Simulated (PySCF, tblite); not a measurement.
`CC/C=C\C(=O)Cl`. Computed geometry: GFN2-xTB, gas phase.

```
atom  x, y, z in Å
C1    -2.1847   -0.1567   -0.1854
C2    -0.6817   -0.3255   -0.3660
C3     0.1088    0.5416    0.5441
C4     1.4470    0.5842    0.6202
C5     2.2931   -0.2457   -0.2099
O6     1.9865   -1.0393   -1.0440
Cl7    4.0204    0.0265    0.1371
H8    -2.7218   -0.8024   -0.8752
H9    -2.4818   -0.4177    0.8280
H10   -2.4822    0.8718   -0.3783
H11   -0.3961   -0.1053   -1.3991
H12   -0.3929   -1.3681   -0.2029
H13   -0.4601    1.1912    1.1976
H14    1.9448    1.2450    1.3117
```

(1) Where is the centre of mass (commonest isotopes), and what is the radius of gyration?

(2) Give the dihedral angles H8–C1–C2–H12, C1–C2–C3–H13, H13–C3–C4–C5.

(3) What is the repulsion energy of the bare nuclei, Σ ZA·ZB/RAB?

(4) How far are the heavy atoms from their best plane (unweighted least squares)?

(5) What are the angles H9–C1–H10, H11–C2–H12, C2–C3–C4, O6–C5–Cl7, C4–C5–Cl7?

(6) Write the matrix of distances between heavy atoms (Å, lower triangle).

Answers

(1) Mass 118.019 u; centre at (1.501, -0.087, -0.056) Å; Rg = √(Σ m r²/M) = 2.266 Å. As Ia + Ib + Ic = 2 Σ m r², the three principal moments sum to 1212.1 u·Å².

(2) H8–C1–C2–H12 -58° (synclinal); C1–C2–C3–H13 -1° (synperiplanar); H13–C3–C4–C5 180° (antiperiplanar). Dihedral signs follow IUPAC: positive where, seen along the central bond, the front bond turns clockwise onto the rear one.

(3) 336.63 Eh over 91 pairs, with full nuclear charges and distances in bohr; the largest single term is 30.28 Eh (C5 with Cl7).

(4) 0.012 Å rms; C1 0.02, C2 0.01, C3 0.01, C4 0.01, C5 0.00, O6 0.01, Cl7 0.02 Å (magnitudes).

(5) From the scalar product of the two bond vectors; for H9–C1–H10 it is -0.3755 Å² over 1.0878 × 1.0879 Å², cos θ = -0.3173. H9–C1–H10 108.5°; H11–C2–H12 105.3°; C2–C3–C4 125.8°; O6–C5–Cl7 119.2°; C4–C5–Cl7 111.6°.

(6) 
```
C1    0.000
C2    1.523  0.000
C3    2.506  1.485  0.000
C4    3.793  2.516  1.341  0.000
C5    4.479  2.980  2.441  1.447  0.000
O6    4.349  2.844  2.924  2.387  1.191  0.000
Cl7   6.216  4.742  3.966  2.677  1.783  2.582  0.000
```

Its GFN2-xTB frequencies are all real (lowest 24 cm⁻¹). One conformer, not necessarily the lowest.

Run time: one of the runs behind this, the PBE0/pcSseg-1 NMR shielding run (14 atoms in its input), took 58 s of wall time on one thread (processor not recorded).
